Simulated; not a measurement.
`C[CH2][GaH][CH3]` + HCl → `C[CH2][GaH][Cl]` + CH₄ at 500 K and 1 bar (ligand exchange at a Ga–C bond).

Gas-phase electronic energies from the program, PBE0-D4/def2-TZVP geometries. CCSD(T)/CBS is the MP2 limit (def2-TZVPP, def2-QZVPP) plus CCSD(T) − MP2 in def2-TZVPP, frozen cores. This one scheme is used for every species. For Ga outer-core shells are correlated without core-valence functions, which leaves a few kJ/mol of doubt a bond. Scalar relativity is left out up to krypton. One conformer a species, not always the lowest.

```csv
species,CCSD(T)/CBS energy (Eh),H − E (kJ/mol),S (J/(mol·K))
`C[CH2][GaH][CH3]`,-2043.51205,329.8,436.7
HCl,-460.38127,32.5,201.9
`C[CH2][GaH][Cl]`,-2463.48892,234.1,411.3
CH₄,-40.46206,135.6,206.8
```

H − E and S are ideal-gas, rigid-rotor, harmonic terms from PBE0-D4/def2-TZVP, for one conformer and one mirror image of each species. 1 Eh = 2625.50 kJ/mol, R = 8.31446 J/(mol·K).

Task: By hand: ΔE, ΔH, ΔS and ΔG.

Result: ΔE = (-2463.48892) + (-40.46206) − (-2043.51205) − (-460.38127) = -0.05766 Eh = -151.4 kJ/mol. Δ(H − E) = 234.1 + 135.6 − 329.8 − 32.5 = 7.4, so ΔH = -144.0 kJ/mol. ΔS = 411.3 + 206.8 − 436.7 − 201.9 = -20.5 J/(mol·K). ΔG = -144.0 − 500 × (-20.5)/1000 = -133.8 kJ/mol.

Task: By hand: the equilibrium constant, and the temperature at which ΔG would vanish if ΔH and ΔS stayed fixed.

Result: log₁₀ K = −ΔG/(RT ln 10) = 14.0. ΔG = 0 at ΔH/ΔS = 7024 K, far beyond where these terms or the molecules hold.

ΔH outweighs TΔS. A doubt of 5 kJ/mol in ΔE shifts log₁₀ K by 0.5 here. Other conformers and mirror images would add mixing entropy, several J/(mol·K) or more a flexible species. Modes under 60 cm⁻¹, often nearly free rotors, make the harmonic entropy too high. These are equilibria of isolated gas molecules and say nothing of rates. Largest T1 diagnostic: 0.011 (customary marks: 0.02 for closed shells, 0.045 for open ones).

Wall times of runs on species here (2 to 13 atoms): PBE0-D4/def2-TZVPP single point (4 runs), 0.2 to 2.8 s each on 2 to 4 threads; CCSD(T)/def2-QZVPP single point (2 runs), 0.95 to 4.8 s each on 2 threads; PBE0-D4/def2-TZVP relaxation (4 runs), 0.65 to 42 s each on 2 to 4 threads; MP2/def2-QZVPP single point (2 runs), 18 to 24 s each on 4 threads; PBE0-D4/def2-TZVP vibrational analysis (4 runs), 1.5 s to 2.6 min each on 2 to 4 threads; CCSD(T)/def2-TZVPP single point (4 runs), 0.25 s to 3.9 min each on 2 to 4 threads. The processor wasn't recorded. The program was a development build.
